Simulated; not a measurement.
The numbers below are computed, except where a source is named.
All-electron atom: Cm LXXIII in [Ar] 3d6.

Code: a radial shooting solver on a logarithmic mesh with Libxc functionals. Model: scalar-relativistic Kohn-Sham, exchange-only LDA, spin-polarised, spherical densities, point nucleus; open shells are filled with parallel spins first (spin-orbit coupling, left out, can overturn this in heavy ions).

Energy parts (eV):
total: -697866.44
kinetic: 864279.10
electron-nucleus: -1637812.29
Hartree: 83360.69
exchange: -7693.94

Orbitals (lengths in bohr, moments of r in powers of bohr; r(max) is where P^2 peaks):
| orbital | occ. | eigenvalue (eV) | r(max) | <r^4> | <1/r> | <r^2> |
|---|---|---|---|---|---|---|
| 1s up | 1 | -134393.4 | 0.007492 | 1.548e-07 | 133.3 | 0.0002310 |
| 1s down | 1 | -134392.6 | 0.007492 | 1.548e-07 | 133.3 | 0.0002310 |
| 2s up | 1 | -29888.99 | 0.04506 | 0.00002037 | 31.53 | 0.003406 |
| 2s down | 1 | -29864.08 | 0.04504 | 0.00002033 | 31.55 | 0.003402 |
| 2p up | 3 | -25413.92 | 0.03899 | 0.00001928 | 25.61 | 0.003112 |
| 2p down | 3 | -25391.73 | 0.03897 | 0.00001923 | 25.63 | 0.003108 |
| 3s up | 1 | -11201.85 | 0.1256 | 0.0006268 | 12.01 | 0.02054 |
| 3s down | 1 | -11170.33 | 0.1257 | 0.0006295 | 11.99 | 0.02058 |
| 3p up | 3 | -9941.996 | 0.1285 | 0.0007341 | 10.37 | 0.02189 |
| 3p down | 3 | -9911.760 | 0.1286 | 0.0007380 | 10.35 | 0.02195 |
| 3d up | 5 | -9036.306 | 0.1040 | 0.0005256 | 9.575 | 0.01772 |
| 3d down | 1 | -8999.420 | 0.1041 | 0.0005299 | 9.563 | 0.01779 |
| 4s up | 0 | -5725.533 | 0.2583 | 0.007795 | 6.072 | 0.07513 |
| 4s down | 0 | -5713.444 | 0.2587 | 0.007844 | 6.060 | 0.07536 |
| 4p up | 0 | -5235.318 | 0.2703 | 0.009394 | 5.439 | 0.08199 |
| 4p down | 0 | -5224.029 | 0.2707 | 0.009458 | 5.429 | 0.08227 |

The highest occupied level is 3d down at -8999.4 eV. Spin moment in Bohr magnetons: 4. Summed over all electrons, <r^2> = 0.3050 bohr^2, which gives a Langevin (diamagnetic) susceptibility term of -0.242 x 10^-6 cm^3/mol. The density falls to 0.001 e/bohr^3 at r = 0.47 bohr.

Timing: the run behind this took 0.2 s of wall time on one thread (processor not recorded).
